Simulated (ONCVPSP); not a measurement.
Debugging a pseudopotential input (thorium (Th), ONCVPSP 4.0.1)

Command:

```bash
oncvpsp.x < Th.dat > Th.out
```

Input:

```
# ATOM AND REFERENCE CONFIGURATION
# atsym  z   nc   nv     iexc    psfile
  Th 90.00   13    4  -001012      upf
#
#   n    l    f
    1    0    2.00
    2    0    2.00
    2    1    6.00
    3    0    2.00
    3    1    6.00
    3    2   10.00
    4    0    2.00
    4    1    6.00
    4    2   10.00
    4    3   14.00
    5    0    2.00
    5    1    6.00
    5    2   10.00
    6    0    2.00
    6    1    6.00
    6    2    2.00
    7    0    1.50
#
# PSEUDOPOTENTIAL AND OPTIMIZATION
# lmax
    3
#
#   l,   rc,      ep,       ncon, nbas, qcut
    0    2.75    0.00    3    8    5.00
    1    3.15    0.00    3    6    4.50
    2    4.00    0.00    4    9    4.60
    3    3.85    0.02    4    9    3.20
#
# LOCAL POTENTIAL
# lloc, lpopt,  rc(5),   dvloc0
    4    1    2.20    2.00
#
# VANDERBILT-KLEINMAN-BYLANDER PROJECTORs
# l, nproj, debl
    0    2    1.30
    1    2    1.30
    2    2    1.40
    3    5    3.60
#
# MODEL CORE CHARGE
# icmod, fcfact, rcfact
    2    0.45    1.05
#
# LOG DERIVATIVE ANALYSIS
# epsh1, epsh2, depsh
   -3.00    5.00    0.02
#
# OUTPUT GRID
# rlmax, drl
    6.00    0.01
#
# TEST CONFIGURATIONS
# ncnf
    4
# nvcnf
#   n    l    f
    4
    6    0    2.00
    6    1    6.00
    6    2    2.00
    7    0    2.00
#
    4
    6    0    2.00
    6    1    6.00
    6    2    2.00
    7    0    1.00
#
    4
    6    0    2.00
    6    1    6.00
    6    2    2.00
    7    0    0.00
#
    4
    6    0    2.00
    6    1    6.00
    6    2    1.00
    7    0    0.00
#
```

This is an input that runs to its end, with one change: nproj of l = 3 set to 5.

Task: How does the run end?

Result: The program runs through. Ghost flags: GHOST(+) f at 388.6 eV, GHOST(+) f at 783.0 eV; the largest excitation error among the 4 tests with output is 10.6 meV, as for the unchanged input. Messages: WARNING scattering state with energy 0.05000000; WARNING this state with energy -0.25323543; WARNING wellstate: localized bound state found for n= 5 l= 3.

```
   4   0  2.0000  -47.67968565
   4   1  6.0000  -36.52131682
   4   2 10.0000  -24.97300284
   4   3 14.0000  -12.59999370
   5   0  2.0000  -10.89541075
   5   1  6.0000   -7.48424356
   5   2 10.0000   -3.82415528
   6   0  2.0000   -2.17438738   -2.17666500   -2.28D-03
   6   1  6.0000   -1.33661695   -1.33709436   -4.77D-04
   6   2  2.0000   -0.55503339   -0.55475002    2.83D-04

    Total energies and differences
      AE_ref= -2.64341490D+04  AE_tst= -2.64335367D+04  dif=  6.12D-01
      PS_ref= -3.66849741D+01  PS_tst= -3.60722807D+01  dif=  6.13D-01
      PSP excitation error= -3.88D-04

Test configuration 4

   n   l     f        eae           eps        diff
   1   0  2.0000-4042.58398321
   2   0  2.0000 -750.36120255
   2   1  6.0000 -628.00933959
   3   0  2.0000 -188.68194417
   3   1  6.0000 -154.54295525
   3   2 10.0000 -123.95932469
   4   0  2.0000  -48.03603913
   4   1  6.0000  -36.87754808
   4   2 10.0000  -25.32919858
   4   3 14.0000  -12.95613666
   5   0  2.0000  -11.24960643
   5   1  6.0000   -7.83774873
   5   2 10.0000   -4.17650517
   6   0  2.0000   -2.51837814   -2.51897703   -5.99D-04
   6   1  6.0000   -1.66975942   -1.66995464   -1.95D-04
   6   2  1.0000   -0.84796123   -0.84776798    1.93D-04

    Total energies and differences
      AE_ref= -2.64341490D+04  AE_tst= -2.64328375D+04  dif=  1.31D+00
      PS_ref= -3.66849741D+01  PS_tst= -3.53733584D+01  dif=  1.31D+00
      PSP excitation error= -2.05D-04
```

Of two timed runs behind this, the shorter needed 8.3 s of wall time and the longer 11 s, on one thread (processor not recorded).
